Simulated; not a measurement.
Results of a calculation; reference values are marked as such.
Q: These are the eigenvalues of the occupied orbitals of an atom or ion with whole-number occupations (hartree). Level of theory: Dirac Kohn-Sham, PBE, spin-unpolarised, spherical densities, point nucleus (a radial shooting solver on a logarithmic mesh with Libxc functionals).

| orbital | eigenvalue |
|---|---|
| 1s1/2 | -8263.844 |
| 2s1/2 | -1729.188 |
| 2p1/2 | -1674.320 |
| 2p3/2 | -1124.515 |
| 3s1/2 | -469.0396 |
| 3p1/2 | -445.5758 |
| 3p3/2 | -311.1072 |
| 3d3/2 | -280.5245 |
| 3d5/2 | -259.6180 |
| 4s1/2 | -138.2077 |
| 4p1/2 | -127.2313 |
| 4p3/2 | -88.21500 |
| 4d3/2 | -73.14754 |
| 4d5/2 | -67.35640 |
| 4f5/2 | -47.67478 |
| 4f7/2 | -45.94193 |
| 5s1/2 | -38.40069 |
| 5p1/2 | -33.50413 |
| 5p3/2 | -21.89343 |
| 5d3/2 | -15.36565 |
| 5d5/2 | -13.82096 |
| 6s1/2 | -8.41471 |
| 6p1/2 | -6.54550 |
| 5f5/2 | -5.98566 |
| 5f7/2 | -5.62668 |
| 6p3/2 | -3.76937 |
| 6d3/2 | -1.66241 |
| 6d5/2 | -1.40754 |
| 7s1/2 | -1.24651 |
| 7p1/2 | -0.75955 |
| 7p3/2 | -0.39151 |
| 6f5/2 | -0.01570 |

Which element is it, and in what charge state? The configuration may be excited. Open shells, if any, fill j = l - 1/2 first.

A: Z = 118, oganesson, charge 0: Og in [Rn] 5f14 6d10 7s2 7p5 6f1. The list shows which subshells hold electrons but not how many an open one holds; the 1s level, -8263.8 hartree, gives Z - s = 128.6 by -(Z - s)^2/2, which with screening and relativity narrows Z to a few neighbours, and the depths of the outer levels then fix element, charge and occupations together.

The calculation behind this took 0.27 s of wall time on one thread (processor not recorded).
